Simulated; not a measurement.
The gradient vanishes at this geometry of Ge(OH)4 (point group C2v).

```xyz
9

O      1.2606     1.5695     0.0000
Ge     0.0000     0.2920     0.0000
O     -1.3507    -0.9515     0.0000
O     -1.2609     1.5693     0.0000
O      1.3508    -0.9513     0.0000
H      2.1228     1.1130     0.0000
H     -1.0539    -1.8770     0.0000
H     -2.1230     1.1126     0.0000
H      1.0541    -1.8768     0.0000
```
Charge 0, spin multiplicity 1.

Q: A frequency calculation with PBE/def2-TZVP, restricted follows. What does it show?

A: First-order saddle, 180i cm⁻¹. Vibrational wavenumbers (cm⁻¹): 180i, 132, 246, 300, 306, 374, 411, 503, 525, 566, 613, 690, 700, 798, 961, 970, 1036, 3684, 3686, 3712, 3721. The lowest imaginary mode moves mainly H7, H9. Stepping along it and relaxing lowers the energy by 34.6 kcal/mol: the bonds are kept (that point against this one: Ge–O 1.78 against 1.79/1.84 Å; sorted bond angles differing by up to 60°), and the point group is then S4 (minimum).
